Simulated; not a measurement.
A set of 12 reactions (group exchange), with CCSD(T)/CBS values in kJ/mol:

```
                                                                       reaction      ΔE
                                    `B[Si](C)(N)F` + CH₄ → `C[Si](C)(N)F` + BH₃   -26.3
                              `BN(C)[SiH2]C` + SiH₄ → `BN(C)[SiH2][SiH3]` + CH₄    -1.8
  `O/C([SiH3])=C\Cl` + `C[Si](C)(Cl)Cl` → `C[Si]([SiH3])(Cl)Cl` + `C/C(O)=C/Cl`    31.7
              `C[CH2][SnH2][SiH3]` + `O=CBF` → `O=CB(F)[SiH3]` + `C[CH2][SnH3]`    53.8
                                      `C#C[Se]BF` + CH₃OH → `C#C[SeH]` + `COBF`   -81.5
         `C[CH2][SnH2][SiH3]` + `[CH3][AlH2]` → `[CH3][AlH][SnH2][SiH3]` + `CC`   -76.6
`[SiH3][NH][AlH][SeH]` + `F[SiH]1CS1` → `F[Si]1([SiH3])CS1` + `[NH2][AlH][SeH]`    48.3
                                  `B/C=C/C` + `NC1C=C1` → `C/C=C\BN` + `C1=CC1`  -182.0
              `[CH3][GeH2][CH2]Cl` + `[SiH3]Cl` → `[CH3][GeH2][SiH2]Cl` + `CCl`   -31.0
                       `C=COC` + `[CH3][GeH2][F]` → `C=C[CH2][GeH2][F]` + CH₃OH    -7.4
                  `[CH3][GeH2][CH2]Cl` + `C=CCl` → `Cl/C=C/CCl` + `[CH3][GeH3]`    14.9
                              `C=NB(F)Cl` + `CNC(C)C` → `CC(C)NB(F)Cl` + `C=NC`   -77.5
```

Calculated with an electronic-structure code (gas phase, PBE0-D4/def2-TZVP geometries, no zero-point term in ΔE). CBS: MP2 limit from def2 TZ/QZ plus the TZ coupled-cluster correction, frozen cores. This one scheme is used for every species. Double bonds are as drawn, so ΔE can hold a change between cis and trans. Functionals use def2-TZVPP. B3LYP here is the variant with VWN-RPA as its local correlation; programs differ in this. Elements past krypton have def2 core potentials. For Ge, Se, Sn outer-core shells are correlated without core-valence functions, which leaves a few kJ/mol of doubt a bond. Scalar relativity is left out up to krypton. One conformer a species, not always the lowest.

Give the mean, mean absolute and largest difference (level minus CCSD(T)/CBS, kJ/mol) for: PBE-D4, PBE0-D4, B3LYP-D4, ωB97X-V, ωB97M-V, PBE, B3LYP, SCS-MP2/def2-TZVPP, CCSD/def2-TZVPP, CCSD(T)/def2-TZVPP, SCS-MP2/def2-QZVPP, HF/CBS(def2), MP2/CBS(def2), CCSD/CBS(def2). (Estimate.)

Computed: 
```tsv
level	mean	mean absolute	largest
PBE-D4	-3.7	10.1	-21.8
PBE0-D4	-3.8	7.3	-14.7
B3LYP-D4	-1.3	4.4	8.7
ωB97X-V	-0.7	3.8	9.8
ωB97M-V	0.2	3.3	8.1
PBE	-3.8	10.6	-22.6
B3LYP	-1.5	5.8	11.6
SCS-MP2/def2-TZVPP	2.1	4.0	9.1
CCSD/def2-TZVPP	-0.3	2.1	-5.9
CCSD(T)/def2-TZVPP	-0.2	1.8	-5.5
SCS-MP2/def2-QZVPP	2.2	3.7	9.0
HF/CBS(def2)	0.7	7.8	-19.3
MP2/CBS(def2)	2.1	3.7	7.8
CCSD/CBS(def2)	-0.1	0.9	-2.8
```

The largest T1 diagnostic in the set is 0.015, for `O=CB(F)[SiH3]` (customary mark 0.02).

CCSD(T)/CBS is a level of theory with its own doubt, and the functionals carry their triple-zeta basis error, so these figures describe this set and don't rank the functionals.

Wall times of runs on species here (4 to 16 atoms): PBE-D4/def2-TZVPP single point (44 runs), 0.3 to 4.8 s each on 2 to 4 threads, plus one NVIDIA H100 GPU for 2 of the runs; B3LYP-D4/def2-TZVPP single point (44 runs), 0.4 to 9.5 s each on 2 to 4 threads, plus one NVIDIA H100 GPU for 2 of the runs; B97M-V/def2-TZVPP single point (35 runs), 0.8 to 14 s each on 2 to 4 threads; MP2/def2-QZVPP single point (34 runs), 3.8 to 46 s each on 2 to 4 threads, plus one NVIDIA H100 GPU for 2 of the runs; CCSD(T)/def2-QZVPP single point (9 runs), 4.6 s to 6.2 min each on 2 to 4 threads; PBE0-D4/def2-TZVP vibrational analysis (35 runs), 1.7 s to 4.5 min each on 2 to 4 threads. They ran on various AMD EPYC, Arm Neoverse and Intel Xeon processors (where recorded). Some hosts and some GPUs were shared with other jobs. The program was a development build.
